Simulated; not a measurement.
Input:
A basis named .json is the Basis Set Exchange file of that set.

Input:
```yaml
crystal:
  periodic: [false, false, false]
  atoms:
    - {symbol: N, position_ang: [0.12844904, 1.02940642, -0.63494246]}
    - {symbol: H, position_ang: [-0.20449131, 0.91429197, -1.58578061]}
    - {symbol: H, position_ang: [-0.39642999, 1.78628645, -0.21088064]}
    - {symbol: H, position_ang: [1.10152442, 1.31131656, -0.67789342]}
    - {symbol: F, position_ang: [-0.15013623, -1.20321022, 0.74214542]}
    - {symbol: H, position_ang: [-0.04852034, -0.38884796, 0.23984315]}
basis:
  gaussian:
    orbitals: def2-QZVPP.json
hamiltonian:
  xc: {name: PBE0}
```

Problem. Which total energy does the run end on?

Solution. -156.94233 Eh (PBE0/def2-QZVPP). The basis has 234 functions.
